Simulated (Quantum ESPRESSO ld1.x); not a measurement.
ld1.x (Quantum ESPRESSO 7.5) input

```
 &input
    zed=76.0,
    iswitch=1,
    rel=2,
    dft='SLA-VWN',
    config='[Xe] 4f14 5d6',
    rel_dist='energy',
    verbosity='high',
    lsmall=.true.,
    prefix='ld1',
    max_out_wfc=37,
    file_charge='ld1.rho',
 /
```

Command: `OMP_NUM_THREADS=1 ld1.x < ld1.in > ld1.out`

It prints (banner and zero overlaps left out):

```
     Program LD1 v.7.5 starts

     --------------------------- All-electron run ----------------------------

     dirac relativistic calculation

     atomic number is 76.00
     dft =SLA-VWN   lsd =0 sic =0 latt =0  beta=0.20 tr2=1.0E-14
     Exchange-correlation= SLA-VWN
                           (   1   2   0   0   0   0   0)
     mesh =2117 r(mesh) =  99.21276 a.u. xmin = -8.00 dx = 0.00800
     1 Ry =  13.60569312 eV, c = 137.03599908

     n l j   nl                  e(Ry)          e(Ha)          e(eV)
     Spin orbit split results
     1 0 0.5 1S 1( 2.00)   -5418.771146140   -2709.385573070 -73726.1373181
     2 0 0.5 2S 1( 2.00)    -944.156238635    -472.078119318 -12845.9000430
     2 1 0.5 2P 1( 2.00)    -904.191327768    -452.095663884 -12302.1497301
     2 1 1.5 2P 1( 4.00)    -791.755502376    -395.877751188 -10772.3823938
     3 0 0.5 3S 1( 2.00)    -220.618584426    -110.309292213  -3001.6687569
     3 1 0.5 3P 1( 2.00)    -202.723209818    -101.361604909  -2758.1897817
     3 1 1.5 3P 1( 4.00)    -178.210219233     -89.105109616  -2424.6735543
     4 0 0.5 4S 1( 2.00)     -47.483302163     -23.741651082   -646.0432377
     4 1 0.5 4P 1( 2.00)     -39.979376893     -19.989688446   -543.9471333
     4 1 1.5 4P 1( 4.00)     -34.203260051     -17.101630026   -465.3590601
     3 2 1.5 3D 1( 4.00)    -148.166268403     -74.083134201  -2015.9047791
     3 2 2.5 3D 1( 6.00)    -142.852817978     -71.426408989  -1943.6116032
     5 0 0.5 5S 1( 2.00)      -7.975842887      -3.987921444   -108.5168707
     5 1 0.5 5P 1( 2.00)      -5.655380989      -2.827690494    -76.9453782
     5 1 1.5 5P 1( 4.00)      -4.748060198      -2.374030099    -64.6006500
     4 2 1.5 4D 1( 4.00)     -21.875999975     -10.937999987   -297.6381424
     4 2 2.5 4D 1( 6.00)     -20.806176906     -10.403088453   -283.0824580
     4 3 2.5 4F 1( 6.00)      -5.186282358      -2.593141179    -70.5629662
     4 3 3.5 4F 1( 8.00)      -4.979814968      -2.489907484    -67.7538343
     5 2 1.5 5D 1( 4.00)      -1.742618297      -0.871309148    -23.7095298
     5 2 2.5 5D 1( 2.00)      -1.658642263      -0.829321132    -22.5669776
     Averaged results
     1 0     1S 1( 2.00)   -5418.771146140   -2709.385573070 -73726.1373181
     2 0     2S 1( 2.00)    -944.156238635    -472.078119318 -12845.9000430
     2 1     2P 1( 6.00)    -829.234110840    -414.617055420 -11282.3048392
     3 0     3S 1( 2.00)    -220.618584426    -110.309292213  -3001.6687569
     3 1     3P 1( 6.00)    -186.381216095     -93.190608047  -2535.8456301
     4 0     4S 1( 2.00)     -47.483302163     -23.741651082   -646.0432377
     4 1     4P 1( 6.00)     -36.128632332     -18.064316166   -491.5550845
     3 2     3D 1(10.00)    -144.978198148     -72.489099074  -1972.5288735
     5 0     5S 1( 2.00)      -7.975842887      -3.987921444   -108.5168707
     5 1     5P 1( 6.00)      -5.050500461      -2.525250231    -68.7155594
     4 2     4D 1(10.00)     -21.234106133     -10.617053067   -288.9047318
     4 3     4F 1(14.00)      -5.068300992      -2.534150496    -68.9577480
     5 2     5D 1( 6.00)      -1.692232677      -0.846116338    -23.0239985

     final scf error:  7.1E-15 reached in  27 iterations

     Etot =  -34541.991693 Ry,  -17270.995847 Ha, -469967.738837 eV

     Ekin =   39212.008477 Ry,   19606.004238 Ha,  533506.554072 eV
     Encl =  -86489.341803 Ry,  -43244.670902 Ha,-1176747.442987 eV
     Eh   =   13396.306449 Ry,    6698.153225 Ha,  182266.034532 eV
     Exc  =    -660.964816 Ry,    -330.482408 Ha,   -8992.884454 eV

     normalization and overlap integrals

     s(1S/1S) =  1.000000  <r> =   0.0177  <r2> =    0.0004  r(max) =   0.0110
     LC norm =  0.91744593 + SC norm =  0.08255407 =  1.00000000
     s(2S/2S) =  1.000000  <r> =   0.0743  <r2> =    0.0066  r(max) =   0.0636
     LC norm =  0.98121496 + SC norm =  0.01878504 =  1.00000000
     s(2P/2P) =  1.000000  <r> =   0.0613  <r2> =    0.0047  r(max) =   0.0477
     LC norm =  0.98112963 + SC norm =  0.01887037 =  1.00000000
     s(2P/2P) =  1.000000  <r> =   0.0695  <r2> =    0.0059  r(max) =   0.0542
     LC norm =  0.98306905 + SC norm =  0.01693095 =  1.00000000
     s(3S/3S) =  1.000000  <r> =   0.1935  <r2> =    0.0430  r(max) =   0.1786
     LC norm =  0.99378337 + SC norm =  0.00621663 =  1.00000000
     s(3P/3P) =  1.000000  <r> =   0.1836  <r2> =    0.0393  r(max) =   0.1675
     LC norm =  0.99383389 + SC norm =  0.00616611 =  1.00000000
     s(3P/3P) =  1.000000  <r> =   0.1987  <r2> =    0.0458  r(max) =   0.1815
     LC norm =  0.99439519 + SC norm =  0.00560481 =  1.00000000
     s(4S/4S) =  1.000000  <r> =   0.4319  <r2> =    0.2109  r(max) =   0.4038
     LC norm =  0.99792329 + SC norm =  0.00207671 =  1.00000000
     s(4P/4P) =  1.000000  <r> =   0.4358  <r2> =    0.2164  r(max) =   0.4038
     LC norm =  0.99801408 + SC norm =  0.00198592 =  1.00000000
     s(4P/4P) =  1.000000  <r> =   0.4697  <r2> =    0.2510  r(max) =   0.4340
     LC norm =  0.99823335 + SC norm =  0.00176665 =  1.00000000
     s(3D/3D) =  1.000000  <r> =   0.1735  <r2> =    0.0354  r(max) =   0.1427
     LC norm =  0.99450459 + SC norm =  0.00549541 =  1.00000000
     s(3D/3D) =  1.000000  <r> =   0.1781  <r2> =    0.0371  r(max) =   0.1462
     LC norm =  0.99465843 + SC norm =  0.00534157 =  1.00000000
     s(5S/5S) =  1.000000  <r> =   1.0065  <r2> =    1.1382  r(max) =   0.9133
     LC norm =  0.99950980 + SC norm =  0.00049020 =  1.00000000
     s(5P/5P) =  1.000000  <r> =   1.0990  <r2> =    1.3674  r(max) =   0.9736
     LC norm =  0.99958935 + SC norm =  0.00041065 =  1.00000000
     s(5P/5P) =  1.000000  <r> =   1.2001  <r2> =    1.6319  r(max) =   1.0547
     LC norm =  0.99965152 + SC norm =  0.00034848 =  1.00000000
     s(4D/4D) =  1.000000  <r> =   0.4827  <r2> =    0.2700  r(max) =   0.4305
     LC norm =  0.99842888 + SC norm =  0.00157112 =  1.00000000
     s(4D/4D) =  1.000000  <r> =   0.4941  <r2> =    0.2827  r(max) =   0.4375
     LC norm =  0.99848649 + SC norm =  0.00151351 =  1.00000000
     s(4F/4F) =  1.000000  <r> =   0.5526  <r2> =    0.3768  r(max) =   0.4038
     LC norm =  0.99887679 + SC norm =  0.00112321 =  1.00000000
     s(4F/4F) =  1.000000  <r> =   0.5608  <r2> =    0.3884  r(max) =   0.4071
     LC norm =  0.99890086 + SC norm =  0.00109914 =  1.00000000
     s(5D/5D) =  1.000000  <r> =   1.6726  <r2> =    3.2786  r(max) =   1.3301
     LC norm =  0.99982050 + SC norm =  0.00017950 =  1.00000000
     s(5D/5D) =  1.000000  <r> =   1.7291  <r2> =    3.5050  r(max) =   1.3734
     LC norm =  0.99983217 + SC norm =  0.00016783 =  1.00000000

     LC charge = 73.54030231 + SC charge =  0.45969769 = 74.00000000

     ------------------------ End of All-electron run ------------------------
```

Run on one thread of a shared host, so times are rough (Intel(R) Xeon(R) Processor @ 2.60GHz): 0.69 s of CPU time, 0.71 s wall, 27 iterations on 2117 mesh points.
